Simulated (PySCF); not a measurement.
Isomers of C6H12Se. Computed, not measured: TDDFT B3LYP/def2-SVPD, vertical, gas phase, core orbitals frozen in the response (PySCF). Geometries: PBE0-D3(BJ)/def2-SVP; one conformer of each isolated species. Triplets are in the Tamm–Dancoff approximation. Relativistic effects are left out although some hold elements past zinc.

Task: Rank by computed lowest singlet excitation energy, lowest first.
A. `CCCCC(C)=[Se]`
B. `C=CCC[Se]CC`
C. `CCC[C@@H]1C[C@H]1[SeH]`
D. `CCC[C@@H]1CC[Se]1`

Result: A (2.11 eV), D (3.85 eV), B (4.61 eV), C (4.83 eV).

| SMILES | S1 (eV) | LUMO (eV) | first f ≥ 0.01 (nm) | HOMO (eV) | f (S1) | S1 mainly |
| --- | --- | --- | --- | --- | --- | --- |
| CCCCC(C)=[Se] | 2.11 | -2.39 | 251 | -5.76 | 0.000 | H→L (100%) |
| CCC[C@@H]1CC[Se]1 | 3.85 | -0.71 | 238 | -5.81 | 0.001 | H→L (99%) |
| C=CCC[Se]CC | 4.61 | -0.29 | 231 | -5.84 | 0.003 | H→L (72%) |
| CCC[C@@H]1C[C@H]1[SeH] | 4.83 | -0.19 | 230 | -6.24 | 0.004 | H→L (98%) |

H and L stand for HOMO and LUMO.

Mean S1 by what the SMILES shows (count): single bonds only 4.34 eV (2); a double or triple bond but no aromatic ring 3.36 eV (2).

- `CCCCC(C)=[Se]`: Löwdin shares by element: HOMO selenium 78%, carbon 11% or more; LUMO carbon 48% or more, selenium 41%.
- `CCC[C@@H]1CC[Se]1`: Löwdin shares by element: HOMO selenium 73%, carbon 16% or more; LUMO selenium 57%, carbon 26% or more (atoms not listed hold the other 16%).
- `C=CCC[Se]CC`: Löwdin shares by element: HOMO selenium 72%, carbon 17% or more; LUMO carbon 55% or more, selenium 21% (atoms not listed hold the other 25%).
- `CCC[C@@H]1C[C@H]1[SeH]`: Löwdin shares by element: HOMO selenium 73%, carbon 15% or more, hydrogen 6% or more; LUMO selenium 54%, hydrogen 17% or more, carbon 8% or more (atoms not listed hold the other 21%).

Cost: 4 timed runs behind this (TDDFT B3LYP/def2-SVPD; inputs of 19 atoms) took 92 s to 2.6 min of wall time each, on one thread (processor not recorded).
